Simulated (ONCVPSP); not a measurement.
## Varying the ONCV potential for plutonium (Pu)

Base potential:

plutonium (Pu), optimised norm-conserving Vanderbilt (ONCV), made with ONCVPSP 4.0.1 (PBE, scalar-relativistic). Core [Xe] 4f14 5d10, reference 5f6 6s2 6p6 7s1 (charge +1). Waves: 6s+7s: rc 2.35 bohr, ncon 4, nbas 8, qcut 6.6 1/bohr, 2 projectors; 6p: rc 1.70 bohr, ncon 4, nbas 7, qcut 4.3 1/bohr, 2 projectors, debl 3.1 Ha; d scattering state at 0.07 Ha: rc 2.05 bohr, ncon 4, nbas 7, qcut 5.3 1/bohr, 3 projectors, debl 2.2 Ha; 5f: rc 1.90 bohr, ncon 4, nbas 9, qcut 10.1 1/bohr, 1 projector. Local part: polynomial inside 1.10 bohr (lpopt 5, dvloc0 0 Ha). Core correction: none.

In the d channel the program set the typed energies aside and used 0.050, 2.250, 4.450 Ha.

All-electron outer shells of the reference configuration (PBE, scalar-relativistic, ld1.x):

```csv
shell,level (eV),outermost node (bohr),outermost maximum (bohr)
6s,-55.22,0.75,1.29
6p,-28.59,0.85,1.56
7s,-8.93,1.69,3.30
5f,-8.11,0.42,0.99
```

Cutoffs, loose and tight: the cutoffs (Ha) at which the residual kinetic energy of the hardest occupied pseudo-wave falls to 1 and 0.1 mHa per electron. They do not see the model core or the augmentation charge, which bear on the density cutoff. Test errors are all-electron minus pseudo excitation energies from the reference, over the configurations 5f6 6s2 6p6 7s2; 5f6 6s2 6p6 7s0; 5f5 6s2 6p6 7s0; 5f6 6s2 6p6 7s1 7p1. A dash means not determined; rows that change the core or the reference have their own tests.

1 further variants are left out, since the program set their typed debl aside.

A true bound ghost makes a file unfit for plane-wave use even where its test errors are small: the radial tests pick states by their node count and pass the ghost by.

```tsv
change	outcome	cutoff, loose	cutoff, tight	bound ghosts	GHOST(+) flags above zero	largest test error (meV)
base	generated, projector energies reset by the program	41 Ha	50 Ha	s, p	d	+39
functional PBEsol	generated, projector energies reset by the program	41 Ha	50 Ha	s, p	d	+37
core correction Teter function, fcfact 2.5, rcfact 1.15	generated, projector energies reset by the program	41 Ha	50 Ha	s, p	d	+33
```

Question: What comes out with this change to the base: reference 5f6 6s2 6p6 7s2?

Answer: outcome: generated, projector energies reset by the program; cutoff, loose: 41 Ha; cutoff, tight: 50 Ha; bound ghosts: s, d, p; GHOST(+) flags above zero: d; largest test error (meV): -107 over the solved tests; 1 of 4 tests not solved or not reliable.

Question: What comes out with this change to the base: s: qcut 7.6; p: qcut 5; d: qcut 6.1; f: qcut 11.7?

Answer: outcome: failed: ERROR pspot: first pseudo wave function has node, program will stop. Cause: the optimised pseudo-wave of the first projector has a node, so the radial equation cannot be inverted for a potential.

Question: What comes out with this change to the base: local potential polynomial inside 1.20 bohr (lpopt 5, dvloc0 0 Ha)?

Answer: outcome: generated, projector energies reset by the program; cutoff, loose: 41 Ha; cutoff, tight: 50 Ha; bound ghosts: s; GHOST(+) flags above zero: p, d; largest test error (meV): +37.

Cost: 6 timed runs behind this (1 unconverged or failed) lasted 0.42 to 8.7 s of wall time each (median 8.3 s), on one thread (processor not recorded).
